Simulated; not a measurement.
O7+, configuration 1s1 (the NIST ground configuration). All-electron calculation, scalar-relativistic Kohn-Sham, PBE, spin-polarised, spherical densities, finite nucleus; open shells are filled with parallel spins first; Fermi nuclear charge, rms radius 2.6991 fm. Program: a radial shooting solver on a logarithmic mesh with Libxc functionals.

Normalised radial functions P(r) = r R(r), r in bohr:

r,1s up
0.007851,0.3361
0.00914,0.3872
0.01064,0.4452
0.01239,0.5110
0.01442,0.5850
0.01679,0.6681
0.01954,0.7605
0.02275,0.8625
0.02649,0.9742
0.03083,1.0948
0.0359,1.2234
0.04179,1.3579
0.04826,1.4883
0.05618,1.6253
0.06541,1.7564
0.07614,1.8752
0.08864,1.9740
0.1032,2.0441
0.1201,2.0767
0.1399,2.0636
0.1628,1.9984
0.1895,1.8782
0.2207,1.7049
0.2569,1.4865
0.2967,1.2505
0.3454,0.9887
0.4021,0.7344
0.4681,0.5072
0.5449,0.3218
0.6344,0.1849
0.7385,0.0947

1s up: eigenvalue -820.69 eV, 0 radial nodes, <r> = 0.188 bohr, 90 % of the charge inside 0.334 bohr.

Cost: the run behind this took 0.05 s (wall time) on one thread (processor not recorded).
